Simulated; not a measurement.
The numbers below are computed, except where a source is named.
Fm12+, 88 electrons, occupied as [Hg] 5f6 6p2. Code: a radial shooting solver on a logarithmic mesh with Libxc functionals. Model: Dirac Kohn-Sham, relativistic LDA (MacDonald-Vosko exchange, VWN5 correlation), spin-unpolarised, spherical densities, finite nucleus; open shells fill j = l - 1/2 first; Fermi nuclear charge, rms radius 5.89 fm (estimated from 0.836 A^(1/3) + 0.57 fm).

Unscreened Slater integrals over Kohn-Sham orbitals (cm^-1). Large and small components are both included. Empty in this configuration: 5f7/2.

integral          value
F0(5f5/2,5f5/2)  224120
F2(5f5/2,5f5/2)  115730
F4(5f5/2,5f5/2)   77485
F0(5f5/2,6p1/2)  184530
G2(5f5/2,6p1/2)   51707
F0(5f5/2,6s1/2)  191950
G3(5f5/2,6s1/2)   51925
F0(5f5/2,5d5/2)  242940
F2(5f5/2,5d5/2)  123950
F4(5f5/2,5d5/2)   82904
G1(5f5/2,5d5/2)  153320
G3(5f5/2,5d5/2)   96517
G5(5f5/2,5d5/2)   69577
F0(5f5/2,5f7/2)  222400
F2(5f5/2,5f7/2)  114890
F4(5f5/2,5f7/2)   76918
G2(5f5/2,5f7/2)  114670
G4(5f5/2,5f7/2)   76793
G6(5f5/2,5f7/2)   57150
F0(6p1/2,6p1/2)  165130
F0(6p1/2,6s1/2)  169670
G1(6p1/2,6s1/2)  118400
F0(6p1/2,5d5/2)  193120
G3(6p1/2,5d5/2)   27833
F0(6p1/2,5f7/2)  183730
G4(6p1/2,5f7/2)   41211
F0(6s1/2,6s1/2)  174780
F0(6s1/2,5d5/2)  201790
G2(6s1/2,5d5/2)   37293
F0(6s1/2,5f7/2)  191030
G3(6s1/2,5f7/2)   53297
F0(5d5/2,5d5/2)  268160
F2(5d5/2,5d5/2)  142060
F4(5d5/2,5d5/2)   97343
F0(5d5/2,5f7/2)  240670
F2(5d5/2,5f7/2)  122300
F4(5d5/2,5f7/2)   81618
G1(5d5/2,5f7/2)  150860
G3(5d5/2,5f7/2)   94876
G5(5d5/2,5f7/2)   68382
F0(5f7/2,5f7/2)  220730
F2(5f7/2,5f7/2)  114120
F4(5f7/2,5f7/2)   76423
F6(5f7/2,5f7/2)   56875

The run behind this took 0.16 s of wall time on one thread (processor not recorded).
